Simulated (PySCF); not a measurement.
HBr, charge +1, doublet, at a GFN2-xTB geometry (a state made from the parent by changing its charge; the spin is typed, not shown lowest); PBE/6-31G*, ddCOSMO(toluene) (PySCF).

Input for PySCF:
```python
from pyscf import gto, scf, dft, solvent

mol = gto.Mole()
mol.atom = '''
    Br   -0.00000000   -0.00000000   -0.04027681
    H     0.00000000    0.00000000    1.40968833
'''
mol.basis = '6-31g*'
mol.charge = 1
mol.spin = 1
mol.verbose = 4
mol.build()

mf = dft.UKS(mol)
mf.xc = 'pbe'
mf = mf.ddCOSMO()
mf.with_solvent.eps = 2.3741
mf.kernel()
```

It wrote (shortened):

```
PySCF version 2.14.0

[INPUT] verbose = 4
[INPUT] num. atoms = 2
[INPUT] num. electrons = 35
[INPUT] charge = 1
[INPUT] spin (= nelec alpha-beta = 2S) = 1
[INPUT] symmetry False subgroup None
[INPUT] Mole.unit = angstrom
[INPUT] Symbol           X                Y                Z      unit          X                Y                Z       unit  Magmom
[INPUT]  1 Br     0.000000000000   0.000000000000  -0.040276810000 AA    0.000000000000   0.000000000000  -0.076112140071 Bohr   0.0
[INPUT]  2 H      0.000000000000   0.000000000000   1.409688330000 AA    0.000000000000   0.000000000000   2.663924864695 Bohr   0.0

nuclear repulsion = 12.7735501159704
number of shells = 14
number of NR pGTOs = 99
number of NR cGTOs = 34
basis = 6-31g*
ecp = {}

******** <class 'pyscf.solvent._attach_solvent.ddCOSMOUKS'> ********
method = ddCOSMOUKS
initial guess = minao
damping factor = 0
level_shift factor = 0
DIIS = <class 'pyscf.scf.diis.CDIIS'>
diis_start_cycle = 1
diis_space = 8
diis_damp = 0
SCF conv_tol = 1e-09
SCF conv_tol_grad = None
SCF max_cycles = 50
direct_scf = True
direct_scf_tol = 1e-13
number electrons alpha = 18  beta = 17
XC library pyscf.dft.libxc version 7.1.2
    S. Lehtola, C. Steigemann, M. J. T. Oliveira, and M. A. L. Marques,  SoftwareX 7, 1–5 (2018)
XC functionals = pbe
    J. P. Perdew, K. Burke, and M. Ernzerhof,  Phys. Rev. Lett. 77, 3865 (1996)
    J. P. Perdew, K. Burke, and M. Ernzerhof,  Phys. Rev. Lett. 78, 1396 (1997)
    J. P. Perdew, K. Burke, and M. Ernzerhof,  Phys. Rev. Lett. 77, 3865 (1996)
    J. P. Perdew, K. Burke, and M. Ernzerhof,  Phys. Rev. Lett. 78, 1396 (1997)
radial grids:
    Treutler-Ahlrichs [JCP 102, 346 (1995); DOI:10.1063/1.469408] (M4) radial grids

becke partition: Becke, JCP 88, 2547 (1988); DOI:10.1063/1.454033
pruning grids: <function nwchem_prune>
grids dens level: 3
symmetrized grids: False
atomic radii adjust function: <function treutler_atomic_radii_adjust>
small_rho_cutoff = 0
******** <class 'pyscf.solvent.ddcosmo.ddCOSMO'> ********
lebedev_order = 17 (110 grids per sphere)
lmax = 6
eta = 0.1
eps = 2.3741
frozen = False
equilibrium_solvation = False
radial grids:
    Treutler-Ahlrichs [JCP 102, 346 (1995); DOI:10.1063/1.469408] (M4) radial grids

becke partition: Becke, JCP 88, 2547 (1988); DOI:10.1063/1.454033
pruning grids: <function nwchem_prune>
grids dens level: 3
symmetrized grids: False
atomic radii adjust function: <function treutler_atomic_radii_adjust>
Set gradient conv threshold to 3.16228e-05
tot grids = 30232
tot grids = 30232
ddCOSMO E_diel = -4.59552252878091e-05
Solvent Energy = -4.59552252878091e-05
init E= -2572.98726875794

ddCOSMO E_diel = -0.0675994872638027
Solvent Energy = -0.0675994872638027
cycle= 1 E= -2573.66966304401  delta_E= -0.682  |g|= 0.215  |ddm|= 1.08
ddCOSMO E_diel = -0.0664582031014892
Solvent Energy = -0.0664582031014892
cycle= 2 E= -2573.68251564859  delta_E= -0.0129  |g|= 0.201  |ddm|= 0.562
ddCOSMO E_diel = -0.0665583701786215
Solvent Energy = -0.0665583701786215
cycle= 3 E= -2573.6918155436  delta_E= -0.0093  |g|= 0.0142  |ddm|= 0.184
ddCOSMO E_diel = -0.0667048067175775
Solvent Energy = -0.0667048067175775
cycle= 4 E= -2573.69193927553  delta_E= -0.000124  |g|= 0.00391  |ddm|= 0.0291
ddCOSMO E_diel = -0.0666607935348996
Solvent Energy = -0.0666607935348996
cycle= 5 E= -2573.69194855132  delta_E= -9.28e-06  |g|= 0.00147  |ddm|= 0.00624
ddCOSMO E_diel = -0.0666736641109051
Solvent Energy = -0.0666736641109051
cycle= 6 E= -2573.69195008386  delta_E= -1.53e-06  |g|= 0.000278  |ddm|= 0.0027
ddCOSMO E_diel = -0.0666714453048591
Solvent Energy = -0.0666714453048591
cycle= 7 E= -2573.69195015895  delta_E= -7.51e-08  |g|= 5.8e-05  |ddm|= 0.000604
ddCOSMO E_diel = -0.0666717944980065
Solvent Energy = -0.0666717944980065
cycle= 8 E= -2573.69195016355  delta_E= -4.61e-09  |g|= 6.86e-06  |ddm|= 0.000159
ddCOSMO E_diel = -0.0666717692791234
Solvent Energy = -0.0666717692791234
cycle= 9 E= -2573.69195016364  delta_E= -9.19e-11  |g|= 1.62e-06  |ddm|= 3.76e-05
ddCOSMO E_diel = -0.0666717678316977
Solvent Energy = -0.0666717678316977
Extra cycle  E= -2573.69195016365  delta_E= -6.37e-12  |g|= 1.5e-06  |ddm|= 2.62e-05
converged SCF energy = -2573.69195016365  <S^2> = 0.75184334  2S+1 = 2.0018425
```
